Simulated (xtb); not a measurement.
The aim was a calculation of C2H6N, charge -1, singlet, at a GFN2-xTB geometry with GFN2-xTB (xtb).

Input for xtb:
```
$ xtb mol.xyz --gfn 2 --chrg -1 --uhf 0 --json

# file mol.xyz
8

C     1.34206891   -0.30342750   -0.00661096
C     0.14876589    0.55092354   -0.00453656
N    -1.30721820   -0.07433856    0.00884616
H     1.32777328   -0.97632740    0.89192972
H     1.31633528   -0.98796197   -0.89606266
H     0.10851373    1.19267402   -0.89918986
H     0.11990906    1.20426517    0.88213160
H    -1.32833243   -0.69336521    0.82186557
H    -1.33868028   -0.70389088   -0.79571234
```

The log (banner, timings and long lists left out):

```
   ID    Z sym.   atoms
    1    6 C      1, 2
    2    7 N      3
    3    1 H      4-8

           -------------------------------------------------
          |                Calculation Setup                |
           -------------------------------------------------

           -------------------------------------------------
          |                 G F N 2 - x T B                 |
           -------------------------------------------------

          ...................................................
          :                      SETUP                      :
          :.................................................:
          :  # basis functions                  17          :
          :  # atomic orbitals                  17          :
          :  # shells                           11          :
          :  # electrons                        19          :
          :  max. iterations                   250          :
          :  Hamiltonian                  GFN2-xTB          :
          :  restarted?                      false          :
          :  GBSA solvation                  false          :
          :  PC potential                    false          :
          :  electronic temp.          300.0000000     K    :
          :  accuracy                    1.0000000          :
          :  -> integral cutoff          0.2500000E+02      :
          :  -> integral neglect         0.1000000E-07      :
          :  -> SCF convergence          0.1000000E-05 Eh   :
          :  -> wf. convergence          0.1000000E-03 e    :
          :  Broyden damping             0.4000000          :
          :  net charge                         -1          :
          :  unpaired electrons                  0          :
          ...................................................

 iter      E             dE          RMSdq      gap      omega  full diag
   1     -9.8450488 -0.984505E+01  0.330E+00    8.46       0.0  T
   2     -9.8158599  0.291889E-01  0.272E+00    8.22       1.0  T
   3     -9.7538408  0.620191E-01  0.379E+00    7.59       1.0  T
   4     -9.8147165 -0.608757E-01  0.265E+00    8.25       1.0  T
   5     -9.8667738 -0.520573E-01  0.581E-01    8.42       1.0  T
   6     -9.8540177  0.127561E-01  0.130E+00    8.40       1.0  T
   7     -9.8437252  0.102925E-01  0.171E+00    8.44       1.0  T
   8     -9.8653679 -0.216427E-01  0.599E-01    8.43       1.0  T
   9     -9.8684134 -0.304555E-02  0.467E-02    8.43       1.0  T
[...]
         :: total energy              -9.770290872450 Eh    ::
[...]
     1   6 C        2.817    -0.210    33.555     9.491
     2   6 C        3.713     0.053    19.816     6.361
     3   7 N        1.748    -0.569    36.590     8.953
     4   1 H        0.919    -0.093     5.335     3.612
     5   1 H        0.919    -0.090     5.233     3.578
     6   1 H        0.923    -0.049     4.068     3.154
     7   1 H        0.923    -0.064     4.451     3.299
     8   1 H        0.859     0.022     2.715     2.581

 Mol. C6AA /au·bohr⁶  :        708.975357
 Mol. C8AA /au·bohr⁸  :      14254.655170
 Mol. α(0) /au        :         41.029673

Wiberg/Mayer (AO) data.
largest (>0.10) Wiberg bond orders for each atom

 ---------------------------------------------------------------------------
     #   Z sym  total        # sym  WBO       # sym  WBO       # sym  WBO
 ---------------------------------------------------------------------------
     1   6 C    3.411 --     2 C    1.059     5 H    0.972     4 H    0.970
                             3 N    0.402
     2   6 C    3.978 --     1 C    1.059     6 H    0.976     3 N    0.973
                             7 H    0.969
     3   7 N    2.389 --     8 H    0.992     2 C    0.973     1 C    0.402
     4   1 H    0.991 --     1 C    0.970
     5   1 H    0.991 --     1 C    0.972
     6   1 H    0.997 --     2 C    0.976
     7   1 H    0.994 --     2 C    0.969
     8   1 H    0.999 --     3 N    0.992
 ---------------------------------------------------------------------------

Topologies differ in total number of bonds
Writing topology from bond orders to xtbtopo.mol

molecular dipole:
                 x           y           z       tot (Debye)
 q only:        0.349       0.310      -0.000
   full:        0.321       0.034       0.301       1.121
molecular quadrupole (traceless):
                xx          xy          yy          xz          yz          zz
 q only:       -4.833       1.488       2.111      -0.119      -0.144       2.722
  q+dip:       -8.476       1.093       3.869      -1.186      -0.529       4.607
   full:       -8.380       1.028       3.893      -1.335      -0.589       4.487

           -------------------------------------------------
          | TOTAL ENERGY               -9.770290872450 Eh   |
          | GRADIENT NORM               0.091570541245 Eh/α |
          | HOMO-LUMO GAP               8.433817250026 eV   |
           -------------------------------------------------

normal termination of xtb
```

Q: Find the mistake and give the fix.

A: The first line of the XYZ file counts one atom too few. The run ends without an error, but with the wrong result: -9.77029 Eh against -10.32411 Eh for the correct input (347.5 kcal/mol). Signs: gap 8.43 eV in place of 6.45 eV; gradient norm 0.092 Eh/bohr in place of 0.000 Eh/bohr. Mend: give the true count.
```diff
 # file mol.xyz
-8
+9
```
